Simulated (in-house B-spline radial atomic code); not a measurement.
The outermost shell (largest non-relativistic mean radius) with and without relativity; Dirac values are averaged over j. Computed with a radial B-spline atomic code at the basis-set limit: non-relativistic Hartree-Fock and Dirac-Hartree-Fock, averages of the configuration (point nuclei without relativity, finite nuclei with it).

| ion | configuration | outermost shell | radius non-relativistic (bohr) | radius Dirac (bohr) | radius change (%) | level non-relativistic (eV) | level Dirac (eV) | spin-orbit splitting (eV) |
| --- | --- | --- | --- | --- | --- | --- | --- | --- |
| P4+ | [Ne] 3s1 | 3s | 1.6174 | 1.6133 | -0.25105 | -64.457 | -64.613 | - |
| Ge4+ | [Ar] 3d10 | 3d | 0.70783 | 0.71032 | 0.35203 | -93.033 | -92.397 | 0.65869 |
| As4+ | [Ar] 3d10 4s1 | 4s | 1.7356 | 1.7111 | -1.4119 | -60.913 | -61.803 | - |
| Ru4+ | [Kr] 4d4 | 4d | 1.3593 | 1.3691 | 0.72424 | -59.818 | -59.132 | 0.43529 |
| Ir4+ | [Xe] 4f14 5d5 | 5d | 1.4585 | 1.4767 | 1.242 | -58.582 | -57.064 | 1.5086 |
| Bi4+ | [Xe] 4f14 5d10 6s1 | 6s | 2.2112 | 1.991 | -9.9565 | -48.544 | -54.524 | - |
| Es4+ | [Rn] 5f9 | 6p | 1.6264 | 1.5184 | -6.6389 | -68.985 | -74.853 | 17.252 |
| Bh4+ | [Rn] 5f14 6d3 | 6d | 1.7771 | 1.8218 | 2.5164 | -49.733 | -47.314 | 1.9514 |

Cost: 16 timed runs behind this took 0.03 to 2.7 s of wall time each (median 0.46 s), on one thread (processor not recorded).
